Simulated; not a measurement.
Input (wB97M-V/def2-TZVPD):

Input:
```yaml
crystal:
  periodic: [false, false, false]
  atoms:
    - {symbol: C, position_ang: [0.01425900, -0.00055452, -0.74078245]}
    - {symbol: O, position_ang: [0.00715209, 0.00561026, 0.56769156]}
    - {symbol: H, position_ang: [0.88752270, 0.26011238, 0.88741297]}
    - {symbol: H, position_ang: [-1.03029347, -0.30166734, -0.98425072]}
basis:
  gaussian:
    orbitals: def2-TZVPD
hamiltonian:
  xc: {name: wB97M-V}
magnetization: {spin_polarized: true, initial_magnetization: 2}
```

Output:

```
Functional definition: wB97M-V
integrals: 0.02 GiB planned
460 factors; their error is unknown
integrals: 0.05 GiB planned
171 factors; integrals over basis functions are off by at most 2.2e-5 eV
mean field: 0.37 GiB planned
mean field evaluation 1: about -3110.2271 eV, gradient 2.2e1 eV
mean field evaluation 2: about -3110.6683 eV, gradient 2.1e1 eV
mean field evaluation 4: about -3112.0856 eV, gradient 9.9e-1 eV
mean field evaluation 8: about -3112.1084 eV, gradient 2.6e-2 eV
mean field evaluation 16: about -3112.1058 eV, gradient 3.7e-5 eV
mean field -3112.10582417 eV, -114.3677795771 hartree, gradient 3.7e-5 eV, S^2 2.004002; 0 other end points of the search recorded, 0 dependent functions left out
reference -3112.10586762 eV, -114.3677811739 hartree; 9, 7 occupied and 86, 88 virtual orbitals, 460 factors
Total energy: -3112.10586762 eV, -114.3677811739 hartree
```

This state (charge 0, triplet) is run at the relaxed geometry of the species with charge 0 and multiplicity 1, and is a spin state other than that species' own.
